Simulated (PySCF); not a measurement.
All of these have the formula C7H8O. Theory: PySCF 2.14.0, density-fitted response routines, TDDFT wB97X-D/def2-SVPD, vertical, gas phase, core orbitals frozen in the response. Geometries: GFN2-xTB; one conformer of each isolated species. Triplets are in the Tamm–Dancoff approximation. 'Strongest' means the level of largest summed f among the lowest 8 singlets; it needn't be the same kind of state in each.

Question: Rank by computed LUMO energy, lowest first.
A. `CC#C/C=C(/C)C=O`
B. `O=C[C@]12C[C@@H]3[C@H](C1)[C@@H]32`
C. `C#CC(=O)[C@H](C)C=C`
D. `CC#CC1=COCC1`
E. `C=CC#CC(=C)OC`

Answer: A (-0.41 eV), C (-0.14 eV), E (0.37 eV), B (1.07 eV), D (1.66 eV).

```csv
SMILES,LUMO (eV),S1 (eV),T1 (eV),f (strongest),strongest (eV),HOMO (eV),S1 mainly
CC#C/C=C(/C)C=O,-0.41,3.52,2.82,0.39,4.59,-8.75,H-1→L (88%)
C#CC(=O)[C@H](C)C=C,-0.14,3.97,3.45,0.12,7.31,-9.40,H→L (70%)
C=CC#CC(=C)OC,0.37,4.87,3.02,0.47,4.87,-8.14,H→L (90%)
O=C[C@]12C[C@@H]3[C@H](C1)[C@@H]32,1.07,4.28,3.72,0.14,7.93,-9.26,H→L (93%)
CC#CC1=COCC1,1.66,5.29,3.33,0.36,5.29,-7.53,H→L (92%)
```

H and L stand for HOMO and LUMO.

- `CC#C/C=C(/C)C=O`: Löwdin shares by element: HOMO carbon 76% or more (atoms not listed hold the other 24%); LUMO carbon 55% or more, oxygen 18% (atoms not listed hold the other 27%).
- `C#CC(=O)[C@H](C)C=C`: Löwdin shares by element: HOMO carbon 48% or more, oxygen 29% (atoms not listed hold the other 23%); LUMO carbon 55% or more, oxygen 25% (atoms not listed hold the other 19%).
- `C=CC#CC(=C)OC`: Löwdin shares by element: HOMO carbon 66% or more (atoms not listed hold the other 34%); LUMO carbon 64% or more (atoms not listed hold the other 36%).
- `O=C[C@]12C[C@@H]3[C@H](C1)[C@@H]32`: S1 has the pattern of n→π* at C=O.
- `CC#CC1=COCC1`: Löwdin shares by element: HOMO carbon 53% or more, oxygen 19% (atoms not listed hold the other 28%); LUMO carbon 71% or more (atoms not listed hold the other 29%).

Time and hardware: 5 timed runs behind this (TDDFT wB97X-D/def2-SVPD; inputs of 16 atoms) took 55 s to 3.4 min of wall time each (median 1.8 min), on one thread of Arm Neoverse N1 or Intel Xeon at 2.5 GHz (where recorded). Some hosts were shared, so the times are rough.
